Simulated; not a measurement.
All-electron atom: Pb4+ in [Xe] 4f14 5d10 (the NIST ground configuration).

All-electron calculation, Dirac Kohn-Sham, PBE, spin-unpolarised, spherical densities, finite nucleus; Fermi nuclear charge, rms radius 5.5012 fm. Program: a radial shooting solver on a logarithmic mesh with Libxc functionals.

Energy parts (eV):
total: -569238.66
kinetic: 661900.16
electron-nucleus: -1436928.04
Hartree: 216374.29
exchange-correlation: -10585.06

Orbitals (lengths in bohr, moments of r in powers of bohr; r(max) is where P^2 peaks):
orbital,occ.,eigenvalue (eV),<r^4>,r(max)
1s1/2,2,-87959.30,3.540e-07,0.009845
2s1/2,2,-15754.08,0.00005073,0.05739
2p1/2,2,-15137.59,0.00002987,0.04198
2p3/2,4,-12948.28,0.00004820,0.04970
3s1/2,2,-3812.902,0.001831,0.1615
3p1/2,2,-3533.084,0.001585,0.1504
3p3/2,4,-3044.629,0.002253,0.1660
3d3/2,4,-2582.125,0.001477,0.1289
3d5/2,6,-2478.167,0.001640,0.1331
4s1/2,2,-895.2248,0.04011,0.3629
4p1/2,2,-773.8080,0.04228,0.3603
4p3/2,4,-654.2388,0.05917,0.3919
4d3/2,4,-455.8395,0.06831,0.3832
4d5/2,6,-433.5171,0.07549,0.3928
5s1/2,2,-184.8951,0.9601,0.7902
4f5/2,6,-176.7231,0.1157,0.3477
4f7/2,8,-171.6896,0.1224,0.3521
5p1/2,2,-143.4165,1.294,0.8283
5p3/2,4,-121.0221,1.890,0.9052
5d3/2,4,-63.2644,5.011,1.050
5d5/2,6,-60.5397,5.677,1.081

The highest occupied level is 5d5/2 at -60.540 eV. Summed over all electrons, <r^2> = 34.00 bohr^2, which gives a Langevin (diamagnetic) susceptibility term of -26.9 x 10^-6 cm^3/mol. The electron density at the nucleus is 2.736e+06 e/bohr^3.

The run behind this took 0.14 s (wall time) on one thread (processor not recorded).
